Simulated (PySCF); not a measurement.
C2H12OSi3, SMILES [SiH2](O[C@H]([SiH3])C)[SiH3]. Atoms are numbered in the order given.

```xyz
18

C     -1.0810    -1.7937    -0.0024
C     -0.9880    -0.3053    -0.3270
Si    -2.6811     0.5342    -0.5991
O     -0.3703     0.4327     0.7308
Si     1.2397     0.3358     1.1878
Si     2.6273     0.0466    -0.6987
H     -1.6494    -1.9558     0.9270
H     -0.0788    -2.2354     0.1330
H     -1.5795    -2.3436    -0.8165
H     -0.3975    -0.1823    -1.2593
H     -3.3978    -0.1270    -1.7318
H     -3.4999     0.4027     0.6393
H     -2.4780     1.9741    -0.9212
H      1.5540     1.6120     1.8864
H      1.4794    -0.7893     2.1447
H      2.3695    -1.2707    -1.3554
H      2.3929     1.1260    -1.7038
H      4.0589     0.0883    -0.2737
```
Charge 0, spin multiplicity 1.

Coordinates come from a B3LYP-D3(BJ)/def2-SVP optimisation. The structure was generated by enumeration; whether it is a known compound was not checked. Other conformers were not sampled.

These are PBE/def2-TZVP (PySCF) values and carry that method's errors.

Atomic charges (e):

```
atom  Mulliken  Löwdin  meta-Löwdin    IAO
----  --------  ------  -----------  -----
C1       -0.35     [?]        -0.35  -0.44
C2       -0.02   -0.49        -0.08  -0.16
Si3       0.15     [?]         0.43   0.56
O4       -0.29     [?]        -0.59  -0.61
Si5       0.24     [?]         0.59   0.68
Si6      -0.02    0.08         0.12   0.19
H7        0.13    0.13         0.12   0.15
H8        0.13    0.13         0.12   0.14
H9        0.13    0.13         0.12   0.15
H10       0.08    0.14         0.10   0.13
H11      -0.03     [?]        -0.09  -0.12
H12      -0.02     [?]        -0.08  -0.10
H13      -0.02     [?]        -0.07  -0.10
H14      -0.02   -0.03        -0.08  -0.10
H15      -0.04   -0.03        -0.10  -0.13
H16      -0.01   -0.03        -0.06  -0.09
H17      -0.01   -0.03        -0.06  -0.08
H18      -0.01   -0.02        -0.05  -0.08
```

Complete the blanks. (The exact figures need the calculation; the answer reports its results.)


- C1, Löwdin: -0.31
- Si3, Löwdin: 0.27
- O4, Löwdin: 0.10
- Si5, Löwdin: 0.05
- H11, Löwdin: -0.03
- H12, Löwdin: -0.03
- H13, Löwdin: -0.03

Give the Mayer and Wiberg (Löwdin basis) orders of the bonds. (Estimate from the structure and the level; the computed values follow.)


| bond | Mayer | Wiberg |
|---|---|---|
| C1–C2 | 0.98 | 1.30 |
| C2–Si3 | 0.97 | 1.09 |
| C2–O4 | 0.93 | 1.42 |
| O4–Si5 | 1.19 | 1.55 |
| Si5–Si6 | 0.94 | 1.15 |
| C1–H7 | 0.96 | 0.90 |
| C1–H8 | 0.95 | 0.89 |
| C1–H9 | 0.96 | 0.89 |
| C2–H10 | 0.92 | 0.81 |
| Si3–H11 | 0.93 | 0.95 |
| Si3–H12 | 0.95 | 0.95 |
| Si3–H13 | 0.95 | 0.95 |
| Si5–H14 | 0.93 | 0.93 |
| Si5–H15 | 0.90 | 0.93 |
| Si6–H16 | 0.94 | 0.96 |
| Si6–H17 | 0.93 | 0.96 |
| Si6–H18 | 0.94 | 0.96 |
